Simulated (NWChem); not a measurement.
```json
[
 {"": "A", "SMILES": "[F][Hf]([F])([NH2])[NH2]", "formula": "HfN2H4F2", "geometry optimised at": "PBE0/def2-SVP"},
 {"": "B", "SMILES": "[PH2][GaH][PH2]", "formula": "GaP2H5", "geometry optimised at": "B3LYP/6-31G* (spherical d)"},
 {"": "C", "SMILES": "[Zr]([SH])([F])([SH])[F]", "formula": "ZrH2S2F2", "geometry optimised at": "PBE0/def2-SVP"},
 {"": "D", "SMILES": "[Si]=[SiH2]", "formula": "Si2H2, singlet", "geometry optimised at": "PBE-D3(BJ)/def2-SVP"}
]
```

**Question.** Rank by dipole moment, lowest first, as NWChem gives it at TPSS/def2-SVP; def2 core potentials past Kr. Flexible species stand in one conformer each, which need not be the lowest.

**Answer.** D (0.29 D), C (0.76 D), B (1.51 D), A (2.62 D)
